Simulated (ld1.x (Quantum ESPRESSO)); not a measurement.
## Pseudopotential generation for V: RRKJ, Wu–Cohen, scalar-relativistic.

The input file (ld1.x (Quantum ESPRESSO) 7.5):

```
&input
   title='V', zed=23., rel=1, dft='WC', iswitch=3,
   config='[Ar] 3d3 4s2 4p0',
   nld=3, rlderiv=3.15, eminld=-2.0, emaxld=5.0, deld=0.02
 /
 &inputp
   pseudotype=2, tm=.false., rho0=0.001, lloc=-1, rcloc=2.60,
   nlcc=.true., rcore=1.70,
   file_pseudopw='V.UPF', file_wfcaegen='ae.wfc', file_wfcncgen='nc.wfc', file_beta='beta', file_chi='chi'
 /
3
4S  1  0   2.00   0.00  2.90  2.90  0.0
4P  2  1   0.00   0.00  2.50  2.50  0.0
3D  3  2   3.00   0.00  1.70  1.70  0.0
 &test
   configts(1)='3d3 4s2 4p0'
 /
```

Command:

```bash
ld1.x < V.in > V.out
```

The program printed (shortened: banner, matrices, multipoles, cross overlaps and the repeated all-electron block are left out):

```
Program LD1 v.7.5
     --------------------------- All-electron run ----------------------------

     V
     scalar relativistic calculation

     atomic number is 23.00
     dft =WC   lsd =0 sic =0 latt =0  beta=0.20 tr2=1.0E-14
     Exchange-correlation= WC
                           (   1   4  11   4   0   0   0)
     mesh =1181 r(mesh) = 100.93793 a.u. xmin = -7.00 dx = 0.01250
     1 Ry =  13.60569312 eV, c = 137.03599908

     n l     nl                  e(Ry)          e(Ha)          e(eV)
     1 0     1S 1( 2.00)      -394.1545      -197.0772     -5362.7451
     2 0     2S 1( 2.00)       -44.2644       -22.1322      -602.2483
     2 1     2P 1( 6.00)       -36.9823       -18.4911      -503.1698
     3 0     3S 1( 2.00)        -5.1491        -2.5745       -70.0565
     3 1     3P 1( 6.00)        -3.2318        -1.6159       -43.9714
     3 2     3D 1( 3.00)        -0.3816        -0.1908        -5.1915
     4 0     4S 1( 2.00)        -0.3474        -0.1737        -4.7265
     4 1     4P 1( 0.00)        -0.1039        -0.0520        -1.4137

     final scf error:  8.5E-15 reached in  27 iterations

     Etot =   -1897.266422 Ry,    -948.633211 Ha,  -25813.624714 eV

     Ekin =    1914.826183 Ry,     957.413091 Ha,   26052.537429 eV
     Encl =   -4516.794883 Ry,   -2258.397441 Ha,  -61454.125076 eV
     Eh   =     794.169400 Ry,     397.084700 Ha,   10805.225143 eV
     Exc  =     -89.467122 Ry,     -44.733561 Ha,   -1217.262210 eV

     normalization and overlap integrals

     s(1S/1S) =  1.000000  <r> =   0.0665  <r2> =    0.0059  r(max) =   0.0435
     s(2S/2S) =  1.000000  <r> =   0.3085  <r2> =    0.1125  r(max) =   0.2565
     s(2P/2P) =  1.000000  <r> =   0.2742  <r2> =    0.0926  r(max) =   0.2074
     s(3S/3S) =  1.000000  <r> =   0.9489  <r2> =    1.0395  r(max) =   0.8204
     s(3P/3P) =  1.000000  <r> =   1.0168  <r2> =    1.2200  r(max) =   0.8411
     s(3D/3D) =  1.000000  <r> =   1.4488  <r2> =    2.8511  r(max) =   0.8954
     s(4S/4S) =  1.000000  <r> =   3.3250  <r2> =   12.7748  r(max) =   2.7580
     s(4P/4P) =  1.000000  <r> =   4.6648  <r2> =   25.9059  r(max) =   3.6310

     ------------------------ End of All-electron run ------------------------

     --------------------- Generating NC pseudopotential ---------------------

      Generating local potential from pseudized AE potential:
      Matching radius rcloc =   2.6000

      Local pseudo, rcloc= 2.623 Estimated cut-off energy=     3.49 Ry

      Computing core charge for nlcc:

       r > 1.72 : true rho core
       r < 1.72 : rho core = a sin(br)/r    a=   2.04  b=   1.58

      Integrated core pseudo-charge :   2.80

      Wfc   4S  rcut= 2.899  Estimated cut-off energy=        5.37 Ry
      Using 4 Bessel functions for this wfc, rho(0) = 0.001
      This function has    0 nodes for 0 < r <    2.899

      Wfc   4P  rcut= 2.496  Estimated cut-off energy=       27.11 Ry
      This function has    0 nodes for 0 < r <    2.496

      Wfc   3D  rcut= 1.715  Estimated cut-off energy=       79.42 Ry
      This function has    0 nodes for 0 < r <    1.715

     ------------------- End of pseudopotential generation -------------------

     Computing logarithmic derivative in   3.14488
     Computing logarithmic derivative in   3.14488
     Computing the partial wave expansion
     R is outside the sphere for l=    0 j= 0.00
     R is outside the sphere for l=    1 j= 0.00
     R is outside the sphere for l=    2 j= 0.00

     ---------------------- Testing the pseudopotential ----------------------

     V
     scalar relativistic calculation

     atomic number is 23.00   valence charge is  5.00
     dft =WC   lsd =0 sic =0 latt =0  beta=0.20 tr2=1.0E-14
     mesh =1181 r(mesh) = 100.93793 xmin = -7.00 dx = 0.01250

     n l     nl             e AE (Ry)        e PS (Ry)    De AE-PS (Ry)
     3 2     3D   1( 3.00)       -0.38157       -0.38157        0.00000
     1 0     4S   1( 2.00)       -0.34739       -0.34739        0.00000
     2 1     4P   1( 0.00)       -0.10390       -0.10390       -0.00000

     eps = 3.0E-18  iter =  4

     Etot =   -1897.266422 Ry,    -948.633211 Ha,  -25813.624714 eV
     Etotps =   -14.274781 Ry,      -7.137390 Ha,    -194.218285 eV

     Ekin =      20.994230 Ry,      10.497115 Ha,     285.641053 eV
     Encl =     -25.611059 Ry,     -12.805530 Ha,    -348.456212 eV
     Ehrt =      10.736618 Ry,       5.368309 Ha,     146.079126 eV
     Ecxc =      -6.330352 Ry,      -3.165176 Ha,     -86.128822 eV
     (Ecc =      -2.262180 Ry,      -1.131090 Ha,     -30.778526 eV)
     Epseu=     -14.064218 Ry,      -7.032109 Ha,    -191.353431 eV

     ---------------------- End of pseudopotential test ----------------------
```

Generation and configuration tests took about 1.1 s on one core of a shared server CPU.

Transferability test of the new file with ld1.x, input:

```
&input
   title='V', zed=23., rel=1, dft='WC', iswitch=2,
   config='[Ar] 3d3 4s2 4p0'
 /
 &test
   file_pseudo='V.UPF', nconf=8,
   configts(1)='3d3 4s2 4p0',
   configts(2)='3d3 4s1 4p0',
   configts(3)='3d3 4s0 4p0',
   configts(4)='3d2 4s0 4p0',
   configts(5)='3d3 4s0 4p1',
   configts(6)='3d2 4s2 4p1',
   configts(7)='3d3.5 4s1.5 4p0',
   configts(8)='3d4 4s1 4p0'
 /
```

```bash
ld1.x < V.test.in > V.test.out
```

Pseudopotential blocks of its output, shortened (energy terms left out):

```
     ---------------------- Testing the pseudopotential ----------------------

     n l     nl             e AE (Ry)        e PS (Ry)    De AE-PS (Ry)
     3 2     3D   1( 3.00)       -0.38157       -0.38157        0.00000
     1 0     4S   1( 2.00)       -0.34739       -0.34739        0.00000
     2 1     4P   1( 0.00)       -0.10390       -0.10390       -0.00000

     eps = 1.7E-15  iter = 14

     Etot =   -1897.266422 Ry,    -948.633211 Ha,  -25813.624713 eV
     Etotps =   -14.274781 Ry,      -7.137390 Ha,    -194.218289 eV

     ---------------------- End of pseudopotential test ----------------------

          ---------------------- Testing the pseudopotential ----------------------

     n l     nl             e AE (Ry)        e PS (Ry)    De AE-PS (Ry)
     3 2     3D   1( 3.00)       -0.93149       -0.92800       -0.00349
     1 0     4S   1( 1.00)       -0.80070       -0.80139        0.00068
     2 1     4P   1( 0.00)       -0.49835       -0.49918        0.00082

     eps = 4.5E-15  iter = 12

     Etot =   -1896.696142 Ry,    -948.348071 Ha,  -25805.865652 eV
     Etotps =   -13.704232 Ry,      -6.852116 Ha,    -186.455569 eV
     dEtot_ae =       0.570280 Ry
     dEtot_ps =       0.570549 Ry,   Delta E=      -0.000269 Ry

     ---------------------- End of pseudopotential test ----------------------

          ---------------------- Testing the pseudopotential ----------------------

     n l     nl             e AE (Ry)        e PS (Ry)    De AE-PS (Ry)
     3 2     3D   1( 3.00)       -1.56428       -1.56141       -0.00287
     1 0     4S   1( 0.00)       -1.29042       -1.29523        0.00481
     2 1     4P   1( 0.00)       -0.93735       -0.94359        0.00623  !

     eps = 1.4E-16  iter =  9

     Etot =   -1895.655955 Ry,    -947.827978 Ha,  -25791.713195 eV
     Etotps =   -12.661569 Ry,      -6.330784 Ha,    -172.269421 eV
     dEtot_ae =       1.610467 Ry
     dEtot_ps =       1.613212 Ry,   Delta E=      -0.002745 Ry

     ---------------------- End of pseudopotential test ----------------------

          ---------------------- Testing the pseudopotential ----------------------

     n l     nl             e AE (Ry)        e PS (Ry)    De AE-PS (Ry)
     3 2     3D   1( 2.00)       -2.71619       -2.75645        0.04026  !
     1 0     4S   1( 0.00)       -2.02279       -2.04886        0.02607  !
     2 1     4P   1( 0.00)       -1.58977       -1.62437        0.03460  !

     eps = 5.3E-15  iter =  7

     Etot =   -1893.533218 Ry,    -946.766609 Ha,  -25762.831883 eV
     Etotps =   -10.520288 Ry,      -5.260144 Ha,    -143.135806 eV
     dEtot_ae =       3.733204 Ry
     dEtot_ps =       3.754493 Ry,   Delta E=      -0.021289 Ry

     ---------------------- End of pseudopotential test ----------------------

          ---------------------- Testing the pseudopotential ----------------------

     n l     nl             e AE (Ry)        e PS (Ry)    De AE-PS (Ry)
     3 2     3D   1( 3.00)       -1.01648       -1.01245       -0.00403
     1 0     4S   1( 0.00)       -0.85079       -0.85110        0.00030
     2 1     4P   1( 1.00)       -0.54695       -0.54730        0.00036

     eps = 3.0E-15  iter = 14

     Etot =   -1896.392581 Ry,    -948.196291 Ha,  -25801.735501 eV
     Etotps =   -13.400771 Ry,      -6.700385 Ha,    -182.326775 eV
     dEtot_ae =       0.873841 Ry
     dEtot_ps =       0.874010 Ry,   Delta E=      -0.000169 Ry

     ---------------------- End of pseudopotential test ----------------------

          ---------------------- Testing the pseudopotential ----------------------

     n l     nl             e AE (Ry)        e PS (Ry)    De AE-PS (Ry)
     3 2     3D   1( 2.00)       -0.78188       -0.80513        0.02325  !
     1 0     4S   1( 2.00)       -0.48324       -0.48050       -0.00274
     2 1     4P   1( 1.00)       -0.18955       -0.18685       -0.00270

     eps = 8.4E-15  iter = 18

     Etot =   -1896.838618 Ry,    -948.419309 Ha,  -25807.804134 eV
     Etotps =   -13.833327 Ry,      -6.916664 Ha,    -188.212003 eV
     dEtot_ae =       0.427805 Ry
     dEtot_ps =       0.441454 Ry,   Delta E=      -0.013649 Ry

     ---------------------- End of pseudopotential test ----------------------

          ---------------------- Testing the pseudopotential ----------------------

     n l     nl             e AE (Ry)        e PS (Ry)    De AE-PS (Ry)
     3 2     3D   1( 3.50)       -0.26669       -0.25849       -0.00820  !
     1 0     4S   1( 1.50)       -0.31306       -0.31539        0.00233
     2 1     4P   1( 0.00)       -0.08673       -0.08834        0.00161

     eps = 4.6E-15  iter = 12

     Etot =   -1897.262523 Ry,    -948.631261 Ha,  -25813.571657 eV
     Etotps =   -14.267989 Ry,      -7.133995 Ha,    -194.125880 eV
     dEtot_ae =       0.003900 Ry
     dEtot_ps =       0.006792 Ry,   Delta E=      -0.002892 Ry

     ---------------------- End of pseudopotential test ----------------------

          ---------------------- Testing the pseudopotential ----------------------

     n l     nl             e AE (Ry)        e PS (Ry)    De AE-PS (Ry)
     3 2     3D   1( 4.00)       -0.17908       -0.16950       -0.00958  !
     1 0     4S   1( 1.00)       -0.28494       -0.29130        0.00637  !
     2 1     4P   1( 0.00)       -0.07333       -0.07742        0.00409

     eps = 4.2E-15  iter = 15

     Etot =   -1897.223662 Ry,    -948.611831 Ha,  -25813.042926 eV
     Etotps =   -14.222271 Ry,      -7.111135 Ha,    -193.503848 eV
     dEtot_ae =       0.042761 Ry
     dEtot_ps =       0.052510 Ry,   Delta E=      -0.009750 Ry

     ---------------------- End of pseudopotential test ----------------------
```
